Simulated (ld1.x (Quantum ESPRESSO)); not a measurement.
## Building the PAW potential for Sc (Z = 21) (PBE, scalar-relativistic).

Input for ld1.x (Quantum ESPRESSO) 7.5:

```
&input
   title='Sc', zed=21., rel=1, dft='PBE', iswitch=3,
   config='[Ar] 3d1 4s2 4p0',
   nld=3, rlderiv=2.20, eminld=-6.0, emaxld=5.0, deld=0.02
 /
 &inputp
   pseudotype=3, lpaw=.true., tm=.true., lloc=-1, rcloc=1.50,
   nlcc=.true., new_core_ps=.true.,
   which_augfun='BESSEL', rmatch_augfun=1.55,
   file_pseudopw='Sc.UPF', file_wfcaegen='ae.wfc', file_wfcncgen='nc.wfc', file_beta='beta', file_chi='chi', file_wfcusgen='us.wfc'
 /
6
3S  1  0   2.00   0.00  1.75  2.00  0.0
4S  2  0   2.00   0.00  1.75  2.00  0.0
3P  2  1   6.00   0.00  1.60  1.85  0.0
4P  3  1   0.00   0.00  1.60  1.85  0.0
3D  3  2   1.00   0.00  1.85  2.00  0.0
3D  3  2   0.00   2.90  1.85  2.00  0.0
 &test
   configts(1)='3s2 3p6 3d1 4s2 4p0'
 /
```

Command:

```bash
ld1.x < Sc.in > Sc.out
```

Resulting log (shortened: banner, matrices, multipoles, cross overlaps and the repeated all-electron block are left out):

```
Program LD1 v.7.5
     --------------------------- All-electron run ----------------------------

     Sc
     scalar relativistic calculation

     atomic number is 21.00
     dft =PBE   lsd =0 sic =0 latt =0  beta=0.20 tr2=1.0E-14
     Exchange-correlation= PBE
                           (   1   4   3   4   0   0   0)
     mesh =1173 r(mesh) = 100.03074 a.u. xmin = -7.00 dx = 0.01250
     1 Ry =  13.60569312 eV, c = 137.03599908

     n l     nl                  e(Ry)          e(Ha)          e(eV)
     1 0     1S 1( 2.00)      -323.1935      -161.5967     -4397.2714
     2 0     2S 1( 2.00)       -34.8626       -17.4313      -474.3293
     2 1     2P 1( 6.00)       -28.5366       -14.2683      -388.2602
     3 0     3S 1( 2.00)        -4.0453        -2.0226       -55.0389
     3 1     3P 1( 6.00)        -2.4714        -1.2357       -33.6245
     3 2     3D 1( 1.00)        -0.2376        -0.1188        -3.2333
     4 0     4S 1( 2.00)        -0.3074        -0.1537        -4.1829
     4 1     4P 1( 0.00)        -0.1078        -0.0539        -1.4672

     final scf error:  6.8E-15 reached in  24 iterations

     Etot =   -1528.114898 Ry,    -764.057449 Ha,  -20791.062353 eV

     Ekin =    1539.719939 Ry,     769.859969 Ha,   20948.956985 eV
     Encl =   -3630.004249 Ry,   -1815.002125 Ha,  -49388.723849 eV
     Eh   =     639.917212 Ry,     319.958606 Ha,    8706.517205 eV
     Exc  =     -77.747799 Ry,     -38.873899 Ha,   -1057.812693 eV

     normalization and overlap integrals

     s(1S/1S) =  1.000000  <r> =   0.0730  <r2> =    0.0072  r(max) =   0.0476
     s(2S/2S) =  1.000000  <r> =   0.3435  <r2> =    0.1396  r(max) =   0.2845
     s(2P/2P) =  1.000000  <r> =   0.3077  <r2> =    0.1170  r(max) =   0.2329
     s(3S/3S) =  1.000000  <r> =   1.0748  <r2> =    1.3329  r(max) =   0.9213
     s(3P/3P) =  1.000000  <r> =   1.1685  <r2> =    1.6103  r(max) =   0.9685
     s(3D/3D) =  1.000000  <r> =   1.8688  <r2> =    4.8199  r(max) =   1.0974
     s(4S/4S) =  1.000000  <r> =   3.7207  <r2> =   15.9307  r(max) =   3.1361
     s(4P/4P) =  1.000000  <r> =   5.0669  <r2> =   30.1083  r(max) =   4.0268

     ------------------------ End of All-electron run ------------------------

     --------------------- Generating PAW atomic setup --------------------

      Generating local potential from pseudized AE potential:
      Matching radius rcloc =   1.5000

      Local pseudo, rcloc= 1.500 Estimated cut-off energy=    10.97 Ry

      Computing core charge for nlcc:

       r > 0.56 : true rho core
      Core charge pseudized with two Bessel functions
      Integrated core pseudo-charge :   6.10
      Wfc-us  3S rcutus= 2.025  Estimated cut-off energy=    13.61 Ry
      Wfc-us  4S rcutus= 2.025  Estimated cut-off energy=    28.13 Ry
      Wfc-us  3P rcutus= 1.832  Estimated cut-off energy=    24.90 Ry
      Wfc-us  4P rcutus= 1.832  Estimated cut-off energy=    45.93 Ry
      Wfc-us  3D rcutus= 2.025  Estimated cut-off energy=    27.93 Ry
      Wfc-us  3D rcutus= 2.025  Estimated cut-off energy=    24.95 Ry

     Required augmentation: BESSEL   radius:    1.550000
     Suggested rho cutoff for augmentation:  40.94 Ry

     Estimated PAW energy = -156.626079 Ryd

     ------------------- End of pseudopotential generation -------------------

     Computing logarithmic derivative in   2.19624
     Computing logarithmic derivative in   2.19624
     Computing the partial wave expansion
     R is outside the sphere for l=    0 j= 0.00
     R is outside the sphere for l=    0 j= 0.00
     R is outside the sphere for l=    1 j= 0.00
     R is outside the sphere for l=    1 j= 0.00
     R is outside the sphere for l=    2 j= 0.00
     R is outside the sphere for l=    2 j= 0.00

     ---------------------- Testing the pseudopotential ----------------------

     Sc
     scalar relativistic calculation

     atomic number is 21.00   valence charge is 11.00
     dft = SLA  PW   PBX  PBC   lsd =0 sic =0 latt =0  beta=0.20 tr2=1.0E-14
     mesh =1173 r(mesh) = 100.03074 xmin = -7.00 dx = 0.01250

     n l     nl             e AE (Ry)        e PS (Ry)    De AE-PS (Ry)
     1 0     3S   1( 2.00)       -4.04529       -4.04529       -0.00000
     2 1     3P   1( 6.00)       -2.47136       -2.47137        0.00001
     3 2     3D   1( 1.00)       -0.23765       -0.23765        0.00000
     2 0     4S   1( 2.00)       -0.30744       -0.30743       -0.00001
     3 1     4P   1( 0.00)       -0.10784       -0.10784        0.00000

     eps = 5.8E-15  iter = 12

     Etot =   -1528.114898 Ry,    -764.057449 Ha,  -20791.062353 eV
     Etotps =  -156.626077 Ry,     -78.313038 Ha,   -2131.006337 eV

     Ekin =     111.396496 Ry,      55.698248 Ha,    1515.626540 eV
     Encl =    -263.417363 Ry,    -131.708682 Ha,   -3583.975810 eV
     Ehrt =      73.142480 Ry,      36.571240 Ha,     995.154139 eV
     Ecxc =     -77.747690 Ry,     -38.873845 Ha,   -1057.811205 eV
     (Ecc =     -21.817263 Ry,     -10.908631 Ha,    -296.838984 eV)

     ---------------------- End of pseudopotential test ----------------------
```

The ghost test of this file was not conclusive. Its overlap operator is not positive definite in a basis up to 400 Ry (lowest eigenvalue p -4.22), so the file is unfit for use: the generalised eigenproblem breaks down once the basis is large enough, and its test numbers describe a broken file.

Generation and configuration tests took about 3.7 s on one core of a shared server CPU.

Transferability test of the new file with ld1.x, input:

```
&input
   title='Sc', zed=21., rel=1, dft='PBE', iswitch=2,
   config='[Ar] 3d1 4s2 4p0'
 /
 &test
   file_pseudo='Sc.UPF', nconf=8,
   configts(1)='3s2 3p6 3d1 4s2 4p0',
   configts(2)='3s2 3p6 3d1 4s1 4p0',
   configts(3)='3s2 3p6 3d1 4s0 4p0',
   configts(4)='3s2 3p6 3d0 4s0 4p0',
   configts(5)='3s2 3p6 3d0 4s2 4p1',
   configts(6)='3s2 3p6 3d1 4s0 4p2',
   configts(7)='3s2 3p6 3d2 4s0 4p0',
   configts(8)='3s2 3p6 3d1 4s1.5 4p0'
 /
```

```bash
ld1.x < Sc.test.in > Sc.test.out
```

Pseudopotential blocks of its output, shortened (energy terms left out; the distinct warnings before each block abridged to one line each):

```
     ---------------------- Testing the pseudopotential ----------------------

     n l     nl             e AE (Ry)        e PS (Ry)    De AE-PS (Ry)
     1 0     3S   1( 2.00)       -4.04529       -4.04529       -0.00000
     2 1     3P   1( 6.00)       -2.47136       -2.47137        0.00001
     3 2     3D   1( 1.00)       -0.23765       -0.23765        0.00000
     2 0     4S   1( 2.00)       -0.30744       -0.30743       -0.00001
     3 1     4P   1( 0.00)       -0.10784       -0.10784        0.00000

     eps = 5.8E-15  iter = 12

     Etot =   -1528.114898 Ry,    -764.057449 Ha,  -20791.062354 eV
     Etotps =  -156.626077 Ry,     -78.313038 Ha,   -2131.006337 eV

     ---------------------- End of pseudopotential test ----------------------

          ---------------------- Testing the pseudopotential ----------------------

     n l     nl             e AE (Ry)        e PS (Ry)    De AE-PS (Ry)
     1 0     3S   1( 2.00)       -4.55962       -4.52998       -0.02964  !
     2 1     3P   1( 6.00)       -2.98553       -2.94318       -0.04236  !
     3 2     3D   1( 1.00)       -0.73259       -0.71225       -0.02034  !
     2 0     4S   1( 1.00)       -0.71496       -0.72624        0.01128  !
     3 1     4P   1( 0.00)       -0.46454       -0.46083       -0.00371

     eps = 5.0E-15  iter = 37

     Etot =   -1527.608007 Ry,    -763.804003 Ha,  -20784.165754 eV
     Etotps =  -156.115488 Ry,     -78.057744 Ha,   -2124.059415 eV
     dEtot_ae =       0.506891 Ry
     dEtot_ps =       0.510589 Ry,   Delta E=      -0.003699 Ry

     ---------------------- End of pseudopotential test ----------------------

          Warning: n=2, l=0 expected 1 nodes, found 2
     ---------------------- Testing the pseudopotential ----------------------

     n l     nl             e AE (Ry)        e PS (Ry)    De AE-PS (Ry)
     1 0     3S   1( 2.00)       -5.17445       -5.11081       -0.06364  !
     2 1     3P   1( 6.00)       -3.59787       -3.38584       -0.21204  !
     3 2     3D   1( 1.00)       -1.31651       -1.25794       -0.05857  !
     2 0     4S   1( 0.00)       -1.16788       -1.51824        0.35036  !
     3 1     4P   1( 0.00)       -0.86361       -0.86557        0.00196

     eps = 4.6E-15  iter = 69

     Etot =   -1526.669560 Ry,    -763.334780 Ha,  -20771.397535 eV
     Etotps =  -155.103251 Ry,     -77.551625 Ha,   -2110.287233 eV
     dEtot_ae =       1.445338 Ry
     dEtot_ps =       1.522826 Ry,   Delta E=      -0.077489 Ry

     ---------------------- End of pseudopotential test ----------------------

          ---------------------- Testing the pseudopotential ----------------------

     n l     nl             e AE (Ry)        e PS (Ry)    De AE-PS (Ry)
     1 0     3S   1( 2.00)       -6.35247       -6.33501       -0.01746  !
     2 1     3P   1( 6.00)       -4.74819       -4.72107       -0.02712  !
     3 2     3D   1( 0.00)       -2.37412       -2.35808       -0.01604  !
     2 0     4S   1( 0.00)       -1.83203       -1.85019        0.01816  !
     3 1     4P   1( 0.00)       -1.44936       -1.47190        0.02254  !

     eps = 3.3E-15  iter = 67

     Etot =   -1524.841626 Ry,    -762.420813 Ha,  -20746.527221 eV
     Etotps =  -153.353496 Ry,     -76.676748 Ha,   -2086.480605 eV
     dEtot_ae =       3.273272 Ry
     dEtot_ps =       3.272581 Ry,   Delta E=       0.000691 Ry

     ---------------------- End of pseudopotential test ----------------------

          BEWARE! Errors in PS-KS equations
     Warning: n=1, l=0 expected 0 nodes, found 1
     Warning: n=2, l=1 expected 0 nodes, found 1
     Warning: n=3, l=1 expected 1 nodes, found 2
     ---------------------- Testing the pseudopotential ----------------------

     n l     nl             e AE (Ry)        e PS (Ry)    De AE-PS (Ry)
     1 0     3S   1( 2.00)       -4.49513       -4.76641        0.27127  !
     2 1     3P   1( 6.00)       -2.90052       -3.23000        0.32948  !
     3 2     3D   1( 0.00)       -0.58118       -0.58118        0.00000
     2 0     4S   1( 2.00)       -0.43001       -0.36652       -0.06350  !
     3 1     4P   1( 1.00)       -0.18508       -0.15716       -0.02792  !

     eps = 7.9E-15  iter = 51

     Etot =   -1527.860286 Ry,    -763.930143 Ha,  -20787.598180 eV
     Etotps =   -92.713934 Ry,     -46.356967 Ha,   -1261.437340 eV
     dEtot_ae =       0.254612 Ry
     dEtot_ps =      63.912142 Ry,   Delta E=     -63.657530 Ry

     ---------------------- End of pseudopotential test ----------------------
```

The test run then stopped with an error in new_paw_hamiltonian: “negative rho”.
